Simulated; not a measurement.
`C/C=[N]\[InH][CH3]`. Total charge 0; spin multiplicity 1. In takes the def2 core potential.

Z-matrix (Å, degrees):
```
C
C 1 1.501
H 1 1.095 2 110.3
H 1 1.095 2 110.2 3 117.5
H 1 1.092 2 111.1 3 -121.3
N 2 1.249 1 128.3 3 121.1
H 2 1.107 1 113.0 3 -58.9
In 6 2.039 2 139.6 1 -0.5
C 8 2.145 6 114.8 2 -95.8
H 8 1.719 6 114.7 2 94.7
H 9 1.090 8 110.0 6 1.8
H 9 1.091 8 110.5 6 -119.0
H 9 1.092 8 110.0 6 121.9
```

Question: List the harmonic frequencies (cm⁻¹, unscaled) at PBE0-D4/def2-TZVP. (Best estimate.)

Answer: Computed: 34, 53, 78, 104, 133, 297, 375, 442, 473, 523, 532, 694, 731, 803, 910, 1085, 1107, 1194, 1373, 1386, 1450, 1452, 1457, 1463, 1796, 1821, 2927, 3031, 3061, 3101, 3128, 3147, 3165.

Question: Is this a minimum?

Answer: Yes, all 33 modes are real.

Question: Give the ideal-gas thermochemistry at 298.15 K and 1 bar (rigid rotor, harmonic oscillator; point group C1, symmetry number 1).

Answer: Zero-point energy 259.1 kJ/mol; H(298) − E = 284.8 kJ/mol; entropy 402.1 J/(mol·K), of which translation 173.1, rotation 116.3, vibration 112.7; G(298) − E = 165.0 kJ/mol. Modes under 100 cm⁻¹ are hindered rotations or soft bends, so the harmonic entropy is rough.

Question: And at 400, 500, 600, 800 and 1000 K?

Answer: 
```json
{"T (K)": "400", "H − E (kJ/mol)": "298.9", "S (J/mol/K)": "442.4", "G − E (kJ/mol)": "121.9"}
{"T (K)": "500", "H − E (kJ/mol)": "314.8", "S (J/mol/K)": "477.9", "G − E (kJ/mol)": "75.9"}
{"T (K)": "600", "H − E (kJ/mol)": "332.6", "S (J/mol/K)": "510.2", "G − E (kJ/mol)": "26.4"}
{"T (K)": "800", "H − E (kJ/mol)": "372.5", "S (J/mol/K)": "567.4", "G − E (kJ/mol)": "-81.5"}
{"T (K)": "1000", "H − E (kJ/mol)": "417.0", "S (J/mol/K)": "617.0", "G − E (kJ/mol)": "-200.0"}
```

Question: Rotational constants (cm⁻¹)?

Answer: 0.2001, 0.04634, 0.0433.

Wall times of runs on this molecule (13 atoms): PBE0-D4/def2-TZVP relaxation, 91 s; PBE0-D4/def2-TZVP vibrational analysis, 2.6 min. They ran on 4 threads of Intel Xeon 6975P-C. The hosts were shared with other jobs. The program was a development build.
